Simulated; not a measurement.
Geometry optimisation, DFT PBE, scalar-relativistic, plane waves, PAW.

Input:

```yaml
crystal:
  lattice:
    - [7.67918, 0.0, 0.0]
    - [3.83959, 6.650365, 0.0]
    - [0.0, 0.0, 18.128765]
  atoms:
    - { symbol: H, position: [0.1666667, 0.1666667, 0.055161] }
    - { symbol: H, position: [0.6666667, 0.1666667, 0.055161] }
    - { symbol: H, position: [0.1666667, 0.6666667, 0.055161] }
    - { symbol: H, position: [0.6666667, 0.6666667, 0.055161] }
    - { symbol: Si, position: [0.1666667, 0.1666667, 0.1379024] }
    - { symbol: Si, position: [0.6666667, 0.1666667, 0.1379024] }
    - { symbol: Si, position: [0.1666667, 0.6666667, 0.1379024] }
    - { symbol: Si, position: [0.6666667, 0.6666667, 0.1379024] }
    - { symbol: Si, position: [-0.1666667, 0.3333333, 0.181135] }
    - { symbol: Si, position: [0.3333333, 0.3333333, 0.181135] }
    - { symbol: Si, position: [-0.1666667, 0.8333333, 0.181135] }
    - { symbol: Si, position: [0.3333333, 0.8333333, 0.181135] }
    - { symbol: Si, position: [-0.1666667, 0.3333333, 0.3108326] }
    - { symbol: Si, position: [0.3333333, 0.3333333, 0.3108326] }
    - { symbol: Si, position: [-0.1666667, 0.8333333, 0.3108326] }
    - { symbol: Si, position: [0.3333333, 0.8333333, 0.3108326] }
    - { symbol: Si, position: [0.0, 0.0, 0.3540652] }
    - { symbol: Si, position: [0.5, 0.0, 0.3540652] }
    - { symbol: Si, position: [0.0, 0.5, 0.3540652] }
    - { symbol: Si, position: [0.5, 0.5, 0.3540652] }
    - { symbol: F, position: [0.5, 0.0, 0.4483904] }
    - { symbol: F, position: [0.0, 0.5, 0.4483904] }
    - { symbol: F, position: [0.5, 0.5, 0.4483904] }
    - { symbol: Ge, position: [0.0078111, 0.8166163, 0.4594226], spin: 1.0 }
    - { symbol: H, position: [0.1261456, 0.8875845, 0.5120462] }
    - { symbol: H, position: [-0.1105233, 0.7456481, 0.5120462] }
magnetization:
  spin_polarized: true
basis:
  ecutwfc: 420.0
kpoints:
  mp_grid: { grid: [2, 2, 1] }
hamiltonian:
  xc: pbe
  pseudopotentials: { kind: paw, paw: { folder: soft_1 } }
scf:
  occupations: { method: gaussian, width: 0.05 }
  lower_state_search: "off"
relax:
  f_tol: 0.03
  max_steps: 60
  adjacent_minimum: "off"
  constraints: [{ sites: [0, 1, 2, 3, 4, 5, 6, 7] }]
```

Launched with:

```bash
$ dft run input.yaml --threads 4 --pin off --max-ram 10240MiB --backend cpu --events-out ev --progress --plain --runs-dir out
```

**Question.** Where does it end, and by what steps?

**Answer.** It converged. Limits of this set-up: thin slab, slab without dipole correction, no dispersion correction for a molecule that may bind weakly. After 13 steps the energy has fallen by 1.550 eV; H26 moved furthest, 2.11 Å.

| step | energy less start (eV) | largest force component (eV/Å) | accepted |
| --- | --- | --- | --- |
| 0 | 0.0000 | 2.051 | yes |
| 1 | -0.8386 | 1.218 | yes |
| 2 | -1.2001 | 0.681 | yes |
| 3 | -1.3424 | 0.303 | yes |
| 4 | -1.4062 | 0.118 | yes |
| 5 | -1.4490 | 0.096 | yes |
| 6 | -1.4806 | 0.069 | yes |
| 7 | -1.5051 | 0.088 | yes |
| 8 | -1.5228 | 0.125 | yes |
| 9 | -1.5358 | 0.112 | yes |
| 10 | -1.5448 | 0.104 | yes |
| 11 | -1.5483 | 0.068 | yes |
| 12 | -1.5502 | 0.033 | yes |
| 13 | -1.5504 | 0.020 | yes |

```xyz
26
Lattice="7.6792 0.0000 0.0000 3.8396 6.6504 0.0000 0.0000 0.0000 18.1288" Properties=species:S:1:pos:R:3
H 1.920 1.108 1.000
H 5.759 1.108 1.000
H 3.840 4.434 1.000
H 7.679 4.434 1.000
Si 1.920 1.108 2.500
Si 5.759 1.108 2.500
Si 3.840 4.434 2.500
Si 7.679 4.434 2.500
Si 0.000 2.217 3.267
Si 3.840 2.217 3.264
Si 1.919 5.541 3.266
Si 5.760 5.541 3.265
Si 0.000 2.189 5.631
Si 3.840 2.211 5.626
Si 1.934 5.542 5.626
Si 5.741 5.543 5.625
Si -0.002 -0.019 6.470
Si 3.838 -0.013 6.371
Si 1.914 3.319 6.378
Si 5.765 3.320 6.378
F 3.828 -0.014 8.006
F 1.910 3.321 8.011
F 5.772 3.318 8.011
Ge 3.841 6.482 8.853
H 5.070 7.178 9.484
H 2.530 7.000 9.489
```

Run time: 110 s on 4 threads of Arm Neoverse V2 (shared host), peak memory 1.9 GiB.
